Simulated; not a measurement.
Basis-set extrapolation for CH4ClFOSi2 (`F[Si]1(Cl)CO[SiH2]1`) (PBE0-D4/def2-TZVP geometry, frozen core, the Gaussian-basis code of the program). Multiplicity 1, RHF reference.

```json
{"": "HF", "def2-TZVPP": "-1252.119403", "def2-QZVPP": "-1252.160474"}
{"": "MP2 correlation", "def2-TZVPP": "-1.065744", "def2-QZVPP": "-1.158521"}
{"": "CCSD(T) correlation", "def2-TZVPP": "-1.154855", "def2-QZVPP": "not run"}
```

Energies in hartree. Use E(X) = E(∞) + A·exp(−7.88·√X) for Hartree–Fock and E(X) = E(∞) + B·X^(−2.97) for correlation, with X = 3 and 4, and add CCSD(T) minus MP2 of the smaller set to the MP2 limit.

Question: What is the CCSD(T) energy at the basis-set limit?

Answer: HF limit: -1252.160474 + (-0.041071) × 0.13774 = -1252.16613. MP2 limit: -1.158521 + (-0.092777) × 0.74074 = -1.22724. Higher-order term: -1.154855 − (-1.065744) = -0.08911. Total: -1253.48248 hartree, 546.7 kJ/mol below CCSD(T)/def2-TZVPP.

Wall-clock times of runs on this molecule (10 atoms): PBE0-D4/def2-TZVPP single point, 7.5 s; MP2/def2-QZVPP single point, 39 s; PBE0-D4/def2-TZVP relaxation, 76 s; CCSD(T)/def2-TZVPP single point, 6.4 min. They ran on 4 threads (processor not recorded). The program was a development build.
